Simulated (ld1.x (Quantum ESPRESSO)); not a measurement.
## Pseudopotential generation for tantalum: PAW, LDA (PZ), scalar-relativistic.

ld1.x (Quantum ESPRESSO) 7.5 input, shortened:

```
&input
   title='Ta', zed=73., rel=1, dft='PZ', iswitch=3,
   config='[Xe] 4f14 5d3 6s1.5 6p0.5'
 /
 &inputp
   pseudotype=3, lpaw=.true., tm=.true., lloc=-1, rcloc=1.65,
   nlcc=.true., new_core_ps=.true.,
   which_augfun='PSQ', rmatch_augfun_nc=.true.
 /
6
5S  1  0   2.00   0.00  1.75  1.90  0.0
6S  2  0   1.50   0.00  1.75  1.90  0.0
5P  2  1   6.00   0.00  1.70  2.10  0.0
6P  3  1   0.50   0.00  1.70  2.10  0.0
5D  3  2   3.00   0.00  2.25  2.50  0.0
5D  3  2   0.00   2.80  2.25  2.50  0.0
 &test
   configts(1)='5s2 5p6 5d3 6s1.5 6p0.5'
 /
```

All-electron outer shells of the reference configuration (LDA (PZ), scalar-relativistic, ld1.x):

```tsv
shell	level (eV)	outermost node (bohr)	outermost maximum (bohr)
4d	-222.79	0.22	0.46
5s	-73.98	0.54	0.98
5p	-40.34	0.58	1.13
4f	-25.72	–	0.44
6s	-6.14	1.32	2.71
5d	-4.46	0.65	1.58
6p	-1.88	1.59	3.80
```

Calculated quality:

```json
{
  "Largest excitation error": "-110 meV (all-electron minus pseudo) for 5s2 5p5 5d3 6s2 6p0, out of 7 test configurations",
  "Lowest eigenvalue of the overlap operator": "-0.15 (p channel); it is negative, so in a basis up to 400 Ry S is not positive definite and the file is unfit for use",
  "Density cutoff estimated by the generator": "155 Ry"
}
```

The ghost test of this file was not conclusive. Its overlap operator is not positive definite in a basis up to 400 Ry (lowest eigenvalue p -0.15), so the file is unfit for use: the generalised eigenproblem breaks down once the basis is large enough, and its test numbers describe a broken file.

Generation and tests took about 2.5 s on one core of a shared server CPU.
